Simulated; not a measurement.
Results of a calculation; reference values are marked as such.
Lu68+, 3 electrons, occupied as [He] 2s1.

Code: a radial shooting solver on a logarithmic mesh with Libxc functionals. Model: scalar-relativistic Kohn-Sham, r2SCAN, spin-polarised, spherical densities, finite nucleus; open shells are filled with parallel spins first (spin-orbit coupling, left out, can overturn this in heavy ions); meta-GGA in the generalised Kohn-Sham scheme; Fermi nuclear charge, rms radius 5.37 fm.

Energy parts (eV):
| part | energy |
|---|---|
| total | -164456.99 |
| kinetic | 191128.04 |
| electron-nucleus | -357765.80 |
| Hartree | 3736.05 |
| exchange-correlation | -1555.27 |

Orbitals (lengths in bohr, moments of r in powers of bohr; <r^-3> diverges for s and p1/2; r(90%) holds 90 % of the orbital's charge):
| orbital | occ. | eigenvalue (eV) | r(90%) | <r^-3> |
|---|---|---|---|---|
| 1s up | 1 | -71712.03 | 0.0349 | - |
| 1s down | 1 | -71689.54 | 0.0349 | - |
| 2s up | 1 | -17853.66 | 0.120 | - |

The highest occupied level is 2s up at -17853.7 eV. Summed over all electrons, <r^2> = 0.008171 bohr^2, which gives a Langevin (diamagnetic) susceptibility term of -0.00647 x 10^-6 cm^3/mol. The spin density at the nucleus is 73952 e/bohr^3 (1s 338, 2s 73614). The electron density at the nucleus is 1.086e+06 e/bohr^3 (large components only). The density falls to 0.001 e/bohr^3 at r = 0.28 bohr. Spin moment in Bohr magnetons: 1.

Time and hardware: the run behind this needed 0.04 s of wall time on one thread (processor not recorded).
